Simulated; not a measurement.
Computed with an electronic-structure code on PBE0-D4/def2-TZVP structures; ΔE is electronic, products minus reactants. CCSD(T)/CBS adds triple-zeta CCSD(T) − MP2 to the extrapolated MP2 energy (def2 sets, frozen cores). Functionals use def2-TZVPP. Each species was taken in one conformer, which may not be the lowest.

`CCB(S)S` + `NC(O)=S` → `CCB(N)S` + `OC(=S)S`  (formal exchange of groups at a B–S bond)

`CCB(S)S`:

Z-matrix (Å, degrees):
```
C
C 1 1.524
H 1 1.093 2 111.5
H 1 1.092 2 111.3 3 119.9
H 1 1.092 2 111.3 3 -119.9
B 2 1.573 1 116.7 3 -58.3
H 2 1.096 1 110.2 3 176.3
H 2 1.100 1 109.5 3 61.8
S 6 1.799 2 118.4 1 21.0
S 6 1.801 2 116.7 1 -160.1
H 9 1.342 6 99.1 2 177.6
H 10 1.343 6 99.6 2 -176.5
```

`NC(O)=S`:

```xyz
7

N    -0.190    0.335    0.970
C     0.158   -0.233   -0.187
O    -0.371    0.424   -1.225
S     1.111   -1.566   -0.353
H     0.144   -0.065    1.826
H    -0.778    1.151    0.984
H    -0.074   -0.046   -2.015
```

`CCB(N)S`:

Z-matrix (Å, degrees):
```
C
C 1 1.524
H 1 1.094 2 111.5
H 1 1.092 2 111.8 3 119.8
H 1 1.094 2 111.5 3 -120.4
B 2 1.577 1 115.9 3 60.2
H 2 1.097 1 109.8 3 -62.6
H 2 1.097 1 109.8 3 -177.1
S 6 1.831 2 121.0 1 -179.8
N 6 1.396 2 121.8 1 0.2
H 9 1.341 6 96.5 2 0.0
H 10 1.005 6 124.2 2 180.0
H 10 1.005 6 121.9 2 -0.1
```

`OC(=S)S`:

```xyz
6

O     0.244    0.202    1.015
C    -0.275    0.202   -0.212
S    -1.432    1.225   -0.725
S     0.405   -1.015   -1.243
H    -0.202    0.913    1.501
H     1.260   -1.528   -0.337
```

| level | ΔE (kJ/mol) |
| --- | --- |
| PBE-D4 | 5.9 |
| revPBE-D4 | 5.5 |
| r2SCANh-D4 | 9.9 |
| r2SCAN0 | 12.4 |
| BHLYP | 9.7 |
| LC-ωPBE | 14.2 |
| HF/def2-QZVPP | 19.1 |
| SCS-MP2/def2-QZVPP | 1.9 |

Task: What does CCSD(T)/CBS give? (An estimate is asked.)

Result: The calculation gave: +3.3 kJ/mol. The listed levels differ from it by 2.6, 2.2, 6.6, 9.1, 6.4, 10.9, 15.8, -1.4 kJ/mol.

Largest T1 diagnostic among the species: 0.017.

From r2SCAN to r2SCAN0 (25 % exact exchange), in def2-TZVPP and without D4, ΔE moves by +4.6 kJ/mol. In def2-TZVPP, CCSD(T) changes the Hartree–Fock value by −15.7 kJ/mol (the triples alone add −2.7 kJ/mol) and MP2 changes it by −16.6 kJ/mol. Leaving LDA and LC-ωPBE aside and taking each functional with its dispersion term where it has one, the values, not all of them listed here, spread over 13.9 kJ/mol, from BLYP-D4 to r2SCAN0-D4. LDA lies +3.3 kJ/mol from PBE without D4.

CCSD(T)/CBS has its own doubt, a few kJ/mol and more with outer-core shells, so smaller differences from it don't rank the levels.

Wall times of runs on species here (6 to 13 atoms): revPBE-D4/def2-TZVPP single point (4 runs), 1.8 to 2.6 s each; LC-wPBE/def2-TZVPP single point (3 runs), 2.3 to 3.2 s each; PBE0-D4/def2-TZVPP single point (4 runs), 2.6 to 4.3 s each; r2SCANh-D4/def2-TZVPP single point (4 runs), 4.4 to 6.5 s each; MP2/def2-QZVPP single point (4 runs), 14 to 36 s each; PBE0-D4/def2-TZVP vibrational analysis (4 runs), 78 s to 3.5 min each. They ran on 2 to 4 threads of Arm Neoverse V1. The hosts were shared with other jobs. The program was a development build.
